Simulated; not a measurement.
Q: Valence configurations of Rn3+. All-electron calculation, Dirac Kohn-Sham, PBE, spin-unpolarised, spherical densities, finite nucleus; open shells are shared between the two j in proportion to 2j + 1; Fermi nuclear charge, rms radius 5.6915 fm. Program: a radial shooting solver on a logarithmic mesh with Libxc functionals. Order these by energy: [Xe] 4f14 5d8 6s2 6p5; [Xe] 4f14 5d10 6s1 6p4; [Xe] 4f13 5d10 6s2 6p4; [Xe] 4f13 5d10 6p6; [Xe] 4f14 5d9 6s1 6p5; [Xe] 4f14 5d9 6s2 6p4; [Xe] 4f14 5d10 6s0.5 6p4.5; [Xe] 4f14 5d10 6p5; [Xe] 4f14 5d10 6s1.5 6p3.5; [Hg] 6p3.

A: From the lowest, in eV above it: [Hg] 6p3 0.000; [Xe] 4f14 5d10 6s1.5 6p3.5 7.966; [Xe] 4f14 5d10 6s1 6p4 15.982; [Xe] 4f14 5d10 6s0.5 6p4.5 24.048; [Xe] 4f14 5d10 6p5 32.162; [Xe] 4f14 5d9 6s2 6p4 43.986; [Xe] 4f14 5d9 6s1 6p5 60.717; [Xe] 4f14 5d8 6s2 6p5 91.447; [Xe] 4f13 5d10 6s2 6p4 222.79; [Xe] 4f13 5d10 6p6 256.84. NIST lists [Hg] 6p3 as the ground configuration; this level of theory agrees among the configurations tried. The energies are those of spherical spin-averaged densities, not of single terms.

Cost: 10 timed runs behind this needed 0.22 to 0.23 s of wall time each (median 0.23 s), on one thread (processor not recorded).
